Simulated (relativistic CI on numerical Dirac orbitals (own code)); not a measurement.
Electric-dipole transitions in Lv LXXXVI

These numbers are calculated, not measured: Dirac-Coulomb-Breit CI, KLI orbitals optimised for each configuration, model QED (radiative potential, 1s self-energy scaled to tabulated hydrogen-like ionisation energies up to Z = 110 and extrapolated), unscaled Slater integrals (own radial code, finite nucleus).

Configuration list (outside the closed core [Ar] 3d10): 4s2 4p, 4s2 4d, 4s 4p2, 4s2 4f, 4p3, 4s 4p 4d, 4s 4p 4f, 4p 4d2, 4s 4d2, 4p 4f2, 4p2 4d, 4s 4d 4f, 4p2 4f, 4s2 5s, 4s 4f2, 4s2 5p. Levels of other configurations are missing.

```
λ vac (Å)                  Lower                    Upper   A (s⁻¹)        gf  Branching (%)
   8.0891  4s 4p 4d 2F°_5/2 [11]       4s 4d2 4F_5/2 [62]  5.06e+13  2.98e+00           42.4
   8.1427      4s 4p2 4P_1/2 [2]    4s 4p 4d 2P°_3/2 [14]  7.95e+13  3.16e+00           99.8
   8.1495     4s2 4p 2P°_1/2 [1]        4s2 4d 2D_3/2 [8]  7.02e+13  2.80e+00           99.9
   8.1515      4s 4p2 2D_3/2 [6]    4s 4p 4d 2F°_5/2 [44]  3.78e+13  2.26e+00           32.5
   8.1745        4p3 2P°_3/2 [9]       4p2 4d 2D_5/2 [59]  4.23e+13  2.54e+00           47.3
   8.1819        4p3 2P°_3/2 [9]       4p2 4d 2D_3/2 [58]  7.15e+13  2.87e+00           75.2
   8.1982      4s 4p2 2D_5/2 [5]    4s 4p 4d 2F°_7/2 [42]  4.68e+13  3.77e+00           99.4
   8.1998   4s 4p 4f 2G_9/2 [28]  4s 4d 4f 4H°_11/2 [141]  5.88e+13  7.12e+00           98.7
   8.2388      4s 4p2 2D_5/2 [5]    4s 4p 4d 4D°_5/2 [41]  3.73e+13  2.28e+00           60.0
   8.2423   4s 4p 4f 2G_7/2 [24]   4s 4d 4f 4H°_9/2 [132]  6.26e+13  6.37e+00           99.4
   8.2561  4s 4p 4d 2P°_3/2 [14]       4s 4d2 4F_5/2 [62]  6.64e+13  4.07e+00           55.6
   8.6354     4s2 4d 2D_5/2 [12]    4s 4p 4d 2D°_5/2 [57]  4.63e+13  3.11e+00           89.3
   8.6526     4s2 4p 2P°_3/2 [3]       4s 4p2 2P_3/2 [35]  8.28e+13  3.72e+00           99.9
   8.6764     4s2 4p 2P°_1/2 [1]        4s 4p2 2P_1/2 [7]  5.59e+13  1.26e+00           99.8
   8.6993     4s2 4p 2P°_1/2 [1]        4s 4p2 2D_3/2 [6]  3.26e+13  1.48e+00           99.7
   8.7015      4s2 4d 2D_3/2 [8]    4s 4p 4d 2F°_5/2 [44]  7.62e+13  5.19e+00           65.4
   8.7185  4s 4p 4d 2F°_5/2 [11]       4p2 4d 2G_7/2 [53]  3.99e+13  3.63e+00           98.8
   8.7196    4s2 4f 2F°_7/2 [21]     4s 4p 4f 2G_9/2 [99]  5.18e+13  5.91e+00           97.8
   8.7265    4s2 4f 2F°_7/2 [21]     4s 4p 4f 2F_7/2 [98]  5.09e+13  4.65e+00           97.3
   8.7697     4s2 4d 2D_5/2 [12]    4s 4p 4d 2F°_7/2 [54]  4.84e+13  4.46e+00           95.1
```

Terms are leading LS components. Brackets give the number of a level in order of energy, since labels repeat. The list gives strong lines, with weight on those to low levels, without lines whose two gauges differ by over a factor of 2.5, among the lowest 200 of 320 levels, so that lines to higher ones, which can be the strongest, are missing. Levels whose partners in the same complex of configurations lie outside the list can be far off, and so can their lines. Rates are taken at the computed energies, electric ones in the length gauge.

At this charge energies of transitions that change n are usually good to better than 1 %, and those within a shell (Δn = 0) to a few per cent.

LS names give the leading component of a level, which can be under half, so a name can repeat, a term be missing and a line seem to break the LS rules.

Timing: the run behind this took 0.96 s on one thread (processor not recorded).
